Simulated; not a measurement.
Cm43+, 53 electrons, occupied as [Kr] 4d10 4f7 (the NIST ground configuration). Calculated with a radial shooting solver on a logarithmic mesh with Libxc functionals: scalar-relativistic Kohn-Sham, SCAN, spin-polarised, spherical densities, finite nucleus; open shells are filled with parallel spins first (spin-orbit coupling, left out, can overturn this in heavy ions); meta-GGA in the generalised Kohn-Sham scheme; Fermi nuclear charge, rms radius 5.8153 fm.

Normalised radial functions P(r) = r R(r), r in bohr:

r	4d down
0.001277	0.0002
0.001637	0.0003
0.002114	0.0006
0.002731	0.0011
0.003528	0.0022
0.004557	0.0042
0.005886	0.0081
0.007604	0.0157
0.009822	0.0300
0.01259	0.0553
0.01626	0.1017
0.021	0.1816
0.02713	0.3117
0.03505	0.5066
0.04527	0.7660
0.05848	1.0501
0.07554	1.2505
0.0968	1.1967
0.125	0.7147
0.1615	-0.2165
0.2086	-1.2949
0.2695	-1.9790
0.3482	-1.8941
0.4497	-1.2164
0.5809	-0.5039
0.7444	-0.1292
0.9616	-0.0164
1.242	-0.0009
1.605	0.0000

4d down: eigenvalue -2434.9 eV, 1 radial node at r = 0.153 bohr, <r> = 0.313 bohr, 90 % of the charge inside 0.457 bohr.

Empty levels of this run are not shown, since the potential may be unsettled where no density lies.

Cost: the calculation behind this took 0.21 s of wall time on one thread (processor not recorded).
